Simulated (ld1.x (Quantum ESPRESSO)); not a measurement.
# Cutoff test, plutonium, TM

* Element: plutonium
* Generator: ld1.x (Quantum ESPRESSO) 7.5
* Type: norm-conserving Troullier–Martins (Kleinman–Bylander form)
* Functional: LDA (PZ)
* Relativity: scalar-relativistic
* Frozen core: [Rn]
* Valence charge: 8
* Reference configuration: 5f6 6d0 7s2 7p0
* Partial waves: 7s (bound): rc 3.45 bohr; 6d (bound, empty): rc 2.45 bohr; 5f (bound): rc 1.65 bohr; 7p (bound, empty): rc 3.40 bohr
* Local potential: the p channel
* Core correction: none

The pseudo-atom Hamiltonian at the reference potential is diagonalised in spherical Bessel functions j_l(qr) that vanish at 20 bohr, with q² up to the cutoff. All-electron valence levels (Ry): 7s -0.2971, 6d -0.1095, 5f -0.1562, 7p -0.0755.

How do the lowest levels (Ry) of each channel move with the cutoff, and are there ghosts?

| cutoff (Ry) | s #1 | s #2 | s #3 | d #1 | f #1 | f #2 | p #1 | p #2 | Σ f·Δε (mRy) |
| --- | --- | --- | --- | --- | --- | --- | --- | --- | --- |
| 8 | -2.3847 | -0.2966 | 0.0040 | -0.1051 | 0.0976 | 0.2074 | -0.0738 | 0.0556 | 1523.3 |
| 12 | -2.3937 | -0.2970 | 0.0040 | -0.1091 | 0.0975 | 0.2073 | -0.0753 | 0.0547 | 1522.3 |
| 18 | -2.3975 | -0.2971 | 0.0040 | -0.1093 | 0.0975 | 0.2072 | -0.0753 | 0.0546 | 1522.1 |
| 25 | -2.3979 | -0.2971 | 0.0040 | -0.1095 | 0.0975 | 0.2071 | -0.0754 | 0.0546 | 1522.0 |
| 35 | -2.3994 | -0.2971 | 0.0040 | -0.1095 | 0.0975 | 0.2067 | -0.0754 | 0.0546 | 1521.8 |
| 50 | -2.3994 | -0.2971 | 0.0040 | -0.1095 | 0.0971 | 0.1990 | -0.0754 | 0.0546 | 1519.7 |
| 60 | -2.3994 | -0.2971 | 0.0040 | -0.1095 | 0.0315 | 0.0987 | -0.0754 | 0.0546 | 1125.7 |
| 80 | -2.3994 | -0.2971 | 0.0040 | -0.1095 | -0.1374 | 0.0979 | -0.0754 | 0.0546 | 112.7 |
| 100 | -2.3994 | -0.2971 | 0.0040 | -0.1095 | -0.1552 | 0.0979 | -0.0754 | 0.0546 | 5.8 |
| 120 | -2.3994 | -0.2971 | 0.0040 | -0.1095 | -0.1560 | 0.0979 | -0.0754 | 0.0546 | 0.5 |
| 160 | -2.3994 | -0.2971 | 0.0040 | -0.1095 | -0.1561 | 0.0979 | -0.0754 | 0.0546 | 0.3 |
| 400 | -2.3994 | -0.2971 | 0.0040 | -0.1095 | -0.1561 | 0.0979 | -0.0754 | 0.0546 | 0.0 |

Result: ghost state, extra bound levels that the all-electron valence spectrum of the same l lacks: s at -32.6 eV (a true bound ghost makes a file unfit for plane-wave use); 10 mRy is reached at 100 Ry and 1 mRy at 120 Ry.

3 of 9 tests not solved or not reliable.

The run behind this took 4.7 s of wall time on one thread (processor not recorded).
